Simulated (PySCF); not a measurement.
Predicted microwave data (PBE0-D3(BJ)/def2-SVP geometry optimisation, gas phase, def2 core potentials past Kr (PySCF 2.14.0)) for one isomer of C3H3I:

```
Rotational constants : A = 25809, B = 1594, C = 1517 MHz
Dipole components    : |μa| = 1.35 D, |μb| = 0.11 D, |μc| = 0.00 D
Inertial defect      : -3.54 u·Å²
κ                    : -0.99
```

Problem. Which structure is it? (One computed conformer of each.)
A. `C=C=CI`
B. `C#CCI`

Solution. A. It is C=C=CI, a near-prolate asymmetric top, point group Cs. The candidates at the same level (rigid rotor, commonest isotopes):

| SMILES | A (MHz) | B (MHz) | C (MHz) | μa (D) | μb (D) | μc (D) | Δ (u·Å²) | point group | rotor |
| --- | --- | --- | --- | --- | --- | --- | --- | --- | --- |
| C=C=CI | 25809 | 1594 | 1517 | 1.35 | 0.11 | 0.00 | -3.54 | Cs | near-prolate asymmetric top |
| C#CCI | 19569 | 1700 | 1580 | 1.11 | 0.77 | 0.00 | -3.24 | Cs | near-prolate asymmetric top |

`C#CCI` has A 24 % too low. In the right answer the mirror of this Cs structure is the ab plane, so μc vanishes by symmetry (the 0.01 D computed is a residue). No structure here is proved a minimum.

Timing: of two timed runs behind this (PBE0-D3(BJ)/def2-SVP geometry optimisation; inputs of 7 atoms), the shorter took 15 s of wall time and the longer 18 s, on one thread of Arm Neoverse V2 or Intel Xeon Gold 6455B. The hosts were shared, so the times are rough.
